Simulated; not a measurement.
Results of a calculation; reference values are marked as such.
Question: Ionisation of the protactinium ion Pa84+, [He] 2s2 2p3, to Pa85+, [He] 2s2 2p2, under several functionals. Dirac Kohn-Sham, spin-unpolarised, spherical densities, point nucleus; open shells are shared between the two j in proportion to 2j + 1; a radial shooting solver on a logarithmic mesh with Libxc functionals. Known Delta-SCF values: AM05 27329 eV; RPBE 27340 eV. What does XLYP give, and what is its highest occupied eigenvalue?

Answer: 27344 eV by Delta-SCF; the 2p3/2 eigenvalue is -25822 eV. NIST: 25970 eV (theoretical).

Beside tabulated values, note that spin-unpolarised runs miss the spin-polarisation part of the exchange energy of open shells.

Cost: 10 timed runs behind this took 0.04 to 0.06 s of wall time each (median 0.05 s), on one thread (processor not recorded).
